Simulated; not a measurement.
Values are calculated unless marked as measured or tabulated.
The thallium ion Tl3+, 78 electrons, occupied as [Xe] 4f14 5d10. Level of theory: Dirac Kohn-Sham, PBE, spin-unpolarised, spherical densities, point nucleus (a radial shooting solver on a logarithmic mesh with Libxc functionals).

Unscreened Slater integrals over Kohn-Sham orbitals (eV). Large and small components are both included. Empty in this configuration: 6s1/2.

integral,value
"F0(5d5/2,5d5/2)",18.073
"F2(5d5/2,5d5/2)",9.4350
"F4(5d5/2,5d5/2)",6.2809
"F0(5d5/2,5d3/2)",18.369
"F2(5d5/2,5d3/2)",9.5833
"G2(5d5/2,5d3/2)",9.5685
"G4(5d5/2,5d3/2)",6.3736
"F0(5d5/2,5p3/2)",20.270
"F2(5d5/2,5p3/2)",10.220
"G1(5d5/2,5p3/2)",12.498
"G3(5d5/2,5p3/2)",7.7588
"F0(5d5/2,5p1/2)",20.872
"G3(5d5/2,5p1/2)",7.0980
"F0(5d5/2,6s1/2)",13.103
"G2(5d5/2,6s1/2)",3.0950
"F0(5d3/2,5d3/2)",18.683
"F2(5d3/2,5d3/2)",9.7578
"F0(5d3/2,5p3/2)",20.709
"F2(5d3/2,5p3/2)",10.577
"G1(5d3/2,5p3/2)",13.133
"G3(5d3/2,5p3/2)",8.1562
"F0(5d3/2,5p1/2)",21.363
"G1(5d3/2,5p1/2)",12.198
"F0(5d3/2,6s1/2)",13.192
"G2(5d3/2,6s1/2)",2.8464
"F0(5p3/2,5p3/2)",23.657
"F2(5p3/2,5p3/2)",12.752
"F0(5p3/2,5p1/2)",24.713
"G2(5p3/2,5p1/2)",12.918
"F0(5p3/2,6s1/2)",13.723
"G1(5p3/2,6s1/2)",1.2207
"F0(5p1/2,5p1/2)",25.984
"F0(5p1/2,6s1/2)",13.884
"G1(5p1/2,6s1/2)",0.94800
"F0(6s1/2,6s1/2)",11.227

The calculation behind this took 0.25 s (wall time) on one thread (processor not recorded).
